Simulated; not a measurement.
Question: Coulomb parameter of the 4d shell of the palladium ion Pd+ in the model configuration [Kr] 4d8 5s1, as a second difference U = [E(n + 0.5) + E(n - 0.5) - 2 E(n)] / (0.5)^2 with all orbitals relaxed. "Bare": the charge of the atom changes with n. "Screened": the 5s shell takes up the change at fixed total charge, which measures U(4d,4d) + U(5s,5s) - 2 U(4d,5s). All-electron calculation, scalar-relativistic Kohn-Sham, PBE, spin-unpolarised, spherical densities, point nucleus. Program: a radial shooting solver on a logarithmic mesh with Libxc functionals. Estimate both.

Answer: U(bare) = 12.337 eV, U(screened by 5s) = 2.064 eV, against the Slater integral F0(4d,4d) = 17.698 eV with frozen orbitals.

Cost: 5 timed runs behind this took 0.15 s of wall time each, on one thread (processor not recorded).
